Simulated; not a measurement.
Reactions of AsGeH$_{5}$O, SMILES `O[AsH][GeH3]`.

Program: an electronic-structure code. Geometries: PBE0-D4/def2-TZVP. ΔE: electronic, gas phase. CBS: MP2 limit from def2 TZ/QZ plus the TZ coupled-cluster correction, frozen cores. This one scheme is used for every species. Functionals use def2-TZVPP. For As, Br, Ge outer-core shells are correlated without core-valence functions, which leaves a few kJ/mol of doubt a bond. Scalar relativity is left out up to krypton. Each species was taken in one conformer, which may not be the lowest. Close contacts that the SMILES don't draw, and that count in the energies: Br···B 2.32 Å in `BCBr`.

```json
{"reaction": "`O[AsH][GeH3]` + `[SH][GeH3]` → `O[AsH2]` + `[GeH3][S][GeH3]`", "CCSD(T)/CBS(def2) (kcal/mol)": "?"}
{"reaction": "`O[AsH][GeH3]` + `OC(F)CF` → `FC[CH](F)[GeH3]` + `O[AsH]O`", "CCSD(T)/CBS(def2) (kcal/mol)": "2.1"}
{"reaction": "`O[AsH][GeH3]` + `C=C` → `C=[CH][GeH3]` + `O[AsH2]`", "CCSD(T)/CBS(def2) (kcal/mol)": "10.7"}
{"reaction": "`O[AsH][GeH3]` + `N[SiH](O)O` → `O[SiH](O)[NH][GeH3]` + `O[AsH2]`", "CCSD(T)/CBS(def2) (kcal/mol)": "5.3"}
{"reaction": "`O[AsH][GeH3]` + `BCBr` → `B[CH]([GeH3])Br` + `O[AsH2]`", "CCSD(T)/CBS(def2) (kcal/mol)": "10.9"}
{"reaction": "`O[AsH][GeH3]` + `C#C[SiH2]N` → `N[AsH]O` + `C#C[SiH2][GeH3]`", "CCSD(T)/CBS(def2) (kcal/mol)": "15.0"}
{"reaction": "`O[AsH][GeH3]` + `C[SiH2]C(=N)N` → `C[SiH2][AsH]O` + `N=[C](N)[GeH3]`", "CCSD(T)/CBS(def2) (kcal/mol)": "4.6"}
{"reaction": "`O[AsH][GeH3]` + `CSS` → `CS[S][GeH3]` + `O[AsH2]`", "CCSD(T)/CBS(def2) (kcal/mol)": "-3.8"}
{"reaction": "`O[AsH][GeH3]` + `F[SiH]1CN1` → `F[SiH]1C[N]1[GeH3]` + `O[AsH2]`", "CCSD(T)/CBS(def2) (kcal/mol)": "?"}
{"reaction": "`O[AsH][GeH3]` + `BN[SiH2]C` → `B[NH][GeH3]` + `C[SiH2][AsH]O`", "CCSD(T)/CBS(def2) (kcal/mol)": "?"}
```

(1) Fill in the missing values. (Estimate.)

Largest T1 diagnostic: 0.013, for `N=[C](N)[GeH3]`.

Results:

(1) Computed: `O[AsH][GeH3]` + `[SH][GeH3]` → `O[AsH2]` + `[GeH3][S][GeH3]`: -4.6 kcal/mol; `O[AsH][GeH3]` + `F[SiH]1CN1` → `F[SiH]1C[N]1[GeH3]` + `O[AsH2]`: +1.7 kcal/mol; `O[AsH][GeH3]` + `BN[SiH2]C` → `B[NH][GeH3]` + `C[SiH2][AsH]O`: +11.9 kcal/mol.

Wall-clock times of runs on species here (5 to 13 atoms): PBE0-D4/def2-TZVPP single point (25 runs), 0.5 to 5 s each on 2 to 4 threads, plus one NVIDIA H100 GPU for one of the runs; PBE0-D4/def2-TZVP relaxation (25 runs), 2.9 to 58 s each on 2 to 4 threads, plus one NVIDIA H100 GPU for one of the runs; CCSD(T)/def2-TZVPP single point (25 runs), 2 s to 5.4 min each on 2 to 4 threads, plus one NVIDIA H100 GPU for 3 of the runs; PBE0-D4/def2-TZVP vibrational analysis (19 runs), 12 s to 3.8 min each on 2 to 4 threads. They ran on various AMD EPYC, Arm Neoverse and Intel Xeon processors (where recorded). Some hosts and some GPUs were shared, and the program was a development build.
